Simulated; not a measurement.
Ideal-gas functions of H₄NO₃V, SMILES `[NH2][V](=[O])([OH])[OH]` at 298.15 K and 1 bar, from a frequency run at PBE0-D4/def2-TZVP.

Molar mass 116.98 g/mol, point group C1 (symmetry number 1), electronic degeneracy 1, moments of inertia 133.249, 136.816, 151.306 u Å². Harmonic wavenumbers (cm⁻¹, unscaled): 168, 195, 220, 243, 257, 293, 314, 413, 470, 596, 609, 628, 732, 774, 780, 1150, 1530, 3572, 3682, 3883, 3899.

Use S(trans) = R[1.5 ln M + 2.5 ln T − 1.1517]; rotational temperatures θ = 24.2544 K / I; S(rot) = R[ln(√π/σ · √(T³/θAθBθC)) + 1.5]; for each mode x = 1.438777 ν̃/T, S = R[x/(eˣ − 1) − ln(1 − e⁻ˣ)] and H = RT x/(eˣ − 1); 1 cm⁻¹ = 0.0119627 kJ/mol; R = 8.31446 J/(mol·K).

Question: By hand: the entropy, in J/(mol·K).

Answer: Translation 168.2. Rotation: θ = 0.182, 0.1773, 0.1603 K, giving 110.2. Vibration, mode by mode: 10.28, 9.12, 8.20, 7.45, 7.04, 6.09, 5.61, 3.83, 3.09, 1.91, 1.82, 1.69, 1.13, 0.96, 0.94, 0.21, 0.04, 0.00, 0.00, 0.00, 0.00, in all 69.4. Electronic 0.0. Sum 347.8 J/(mol·K).

Question: By hand: H − E and G − E in kJ/mol, counted from the electronic energy.

Answer: Zero-point energy ½ × 24408 × 0.0119627 = 146.0; thermal vibration 12.7; translation, rotation and pV give 4 RT = 9.9. H − E = 168.6 kJ/mol, and G − E = 168.6 − 298.15 × 347.8/1000 = 64.9 kJ/mol.

Vibration gives 20 % of the entropy. The sum counts one conformer and one mirror image; others add a mixing term.

Wall-clock times of runs on this molecule (9 atoms): PBE0-D4/def2-TZVP relaxation, 52 s; PBE0-D4/def2-TZVP vibrational analysis, 2.9 min. They ran on 4 threads of Intel Xeon Platinum 8259CL. The hosts were shared, and the program was a development build.
